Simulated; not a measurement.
The numbers below are computed, except where a source is named.
Species: Cf I. Configuration: [Rn] 5f10 7s2. Code: a radial shooting solver on a logarithmic mesh with Libxc functionals. Model: Dirac Kohn-Sham, AM05, spin-unpolarised, spherical densities, finite nucleus; open shells are shared between the two j in proportion to 2j + 1; Fermi nuclear charge, rms radius 5.84 fm (estimated from 0.836 A^(1/3) + 0.57 fm).

Normalised radial functions P(r) = r R(r) (large component), r in bohr:

r	6p3/2
0.003201	0.0117
0.003787	0.0155
0.00448	0.0205
0.005299	0.0269
0.006268	0.0350
0.007356	0.0446
0.008702	0.0569
0.01029	0.0716
0.01218	0.0885
0.0144	0.1073
0.01704	0.1267
0.02016	0.1448
0.02365	0.1583
0.02798	0.1646
0.0331	0.1582
0.03916	0.1342
0.04632	0.0892
0.05479	0.0229
0.0643	-0.0546
0.07606	-0.1382
0.08998	-0.2031
0.1064	-0.2242
0.1259	-0.1809
0.1489	-0.0693
0.1748	0.0794
0.2068	0.2306
0.2446	0.3111
0.2893	0.2680
0.3422	0.0940
0.4049	-0.1557
0.4751	-0.3687
0.562	-0.4608
0.6648	-0.3574
0.7865	-0.0779
0.9303	0.2863
1.101	0.6193
1.302	0.8319
1.528	0.8900
1.807	0.8161
2.138	0.6539
2.529	0.4628
2.992	0.2901
3.539	0.1604
4.153	0.0801
4.912	0.0330
5.811	0.0113
6.874	0.0031
8.132	0.0007
9.619	0.0001
11.29	0.0000
13.35	0.0000
15.8	0.0000
18.69	0.0000

6p3/2: eigenvalue -21.295 eV, 4 radial nodes at r = 0.0576, 0.161, 0.366, 0.816 bohr, <r> = 1.74 bohr, 90 % of the charge inside 2.54 bohr.

Cost: the run behind this took 0.2 s (wall time) on one thread (processor not recorded).
